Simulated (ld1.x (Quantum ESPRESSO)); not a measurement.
**Cf: RRKJ pseudisation with PBEsol, scalar-relativistic reference atom.**

Cf (Z = 98), norm-conserving RRKJ (Kleinman–Bylander form), made with ld1.x (Quantum ESPRESSO) 7.5 (PBEsol, scalar-relativistic). Core [Xe] 4f14 5d10, reference 5f10 6s2 6p6 6d0 7s1 7p0 (charge +1). Waves: 6s (bound): rc 1.50 bohr; 6d (bound, empty): rc 2.60 bohr; 5f (bound): rc 0.85 bohr; 6p (bound): rc 2.85 bohr. Local part: the p channel. Core correction: Bessel-smoothed model core inside 0.70 bohr. rho0 = 0.005.

Occupied shells without a wave of their own: 7s. They enter only through the test configuration that unscreens the potential, and ld1.x also counts them in the model core charge.

(1) Does the generator finish with these settings?

Results:

(1) No. ld1.x (Quantum ESPRESSO) 7.5 stopped with "run_pseudo: Errors in PS-KS equation": the pseudo-atom solver did not find the valence states with the expected number of nodes, which is the usual sign of a ghost state. Before that it printed "Warning: n=2, l=0 expected 1 nodes, found 2".

Run time: the calculation behind this lasted 1.1 s of wall time on one thread (processor not recorded).
